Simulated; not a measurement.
Values are calculated unless marked as measured or tabulated.
Polarisability of the einsteinium ion Es3+, [Rn] 5f10, at imaginary frequency. Level of theory: scalar-relativistic Kohn-Sham, LDA (Slater exchange, VWN5 correlation), spin-unpolarised, spherical densities, finite nucleus; Fermi nuclear charge, rms radius 5.85 fm (estimated from 0.836 A^(1/3) + 0.57 fm) (a radial shooting solver on a logarithmic mesh with Libxc functionals). Response by self-consistent Sternheimer equations with the Hartree and adiabatic LDA kernel, the relativistic mass of each level held fixed and spin-orbit coupling left out.

w (hartree)  alpha1(iw) (bohr^3)
0.00266                    7.278
0.0143                     7.276
0.0360                     7.265
0.0697                     7.228
0.118                      7.139
0.186                      6.957
0.280                      6.638
0.413                      6.150
0.605                      5.473
0.892                      4.581
1.35                       3.481
2.12                       2.296
3.59                       1.245
6.94                      0.4962
17.5                      0.1134

Static values: alpha1 = 7.279 bohr^3 (1.079 angstrom^3; uncoupled 16.05). C6 = 51.53, triple-dipole C9 = 253.0 atomic units. One-pole (London) frequency 4 C6 / (3 alpha1^2) = 1.297 hartree, against 1.255 for minus the highest occupied eigenvalue.

Cost: the run behind this took 4.8 s on one thread (processor not recorded).
